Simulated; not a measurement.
Results at the PBE0-D4/def2-TZVP geometry: LUMO energy (PBE/def2-TZVPP) -1.85 eV; HOMO–LUMO gap (B3LYP/def2-TZVPP) 7.08 eV; HOMO–LUMO gap (PBE/def2-TZVPP) 5.41 eV.

Each molecule was computed in one conformer, which needn't be the lowest.

Which molecule gave them?
A. `F[Si](Cl)(Cl)Cl`
B. `FC1OC[SiH2]1`
C. `C=C[SiH](O)F`
D. `CO[SiH2]OC`

C. The others give `F[Si](Cl)(Cl)Cl`: -1.29, 8.80, 6.89; `FC1OC[SiH2]1`: -1.17, 7.22, 5.42; `CO[SiH2]OC`: 0.07, 8.66, 6.75.

B3LYP here is the variant with VWN-RPA as its local correlation; programs differ in this.

Wall-clock times of runs on species here: PBE0-D4/def2-TZVP vibrational analysis (3 runs), 55 s to 3.4 min each. They ran on 4 threads of various Intel Xeon processors. Shared hosts; development build.
